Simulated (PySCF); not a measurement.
Zero-point energy (kcal/mol) of eight silicon and germanium compounds: PBE-D3(BJ) beside B3LYP-D3(BJ), computed with PySCF for isolated molecules in the bases named; differences from unrounded values. The eight are the first of their class met in an unordered collection, after screening for sound electronic states; none was chosen by its value. Each level has its own optimised geometry.

```tsv
molecule	basis	B3LYP-D3(BJ)	PBE-D3(BJ)	difference
C2H5FN2Si, SMILES [Si@@H]1([C@@H](F)N=C1)N	def2-SVP	46.71	45.37	-1.34
CH₈GeSi, SMILES [SiH2]([GeH3])C	def2-SVP	47.94	46.68	-1.26
C₂H₅FO₂Si, SMILES O=CC[Si@H](O)F	def2-SVP	46.12	44.81	-1.31
C3H5FSi, SMILES C(=C=C[SiH3])F	def2-SVP	40.13	38.86	-1.27
CH10FNSi3, SMILES F[Si@H]([SiH2]N)C[SiH3]	def2-SVP	67.19	65.29	-1.90
C₂H₄FNOSi, SMILES O=C=N[SiH2]CF	def2-SVP	38.30	37.08	-1.22
Si(Cl)2(OMe)(SH) (CH4Cl2OSSi), SMILES CO[Si](S)(Cl)Cl	def2-SVP	35.20	34.21	-0.99
CH9NO2Si2, SMILES O[SiH](O)CN[SiH3]	def2-SVP	67.31	65.47	-1.84
```

PBE-D3(BJ) lies below B3LYP-D3(BJ) in 8 and above it in 0 of the eight; the mean signed difference is -1.39 and the largest -1.90 kcal/mol.
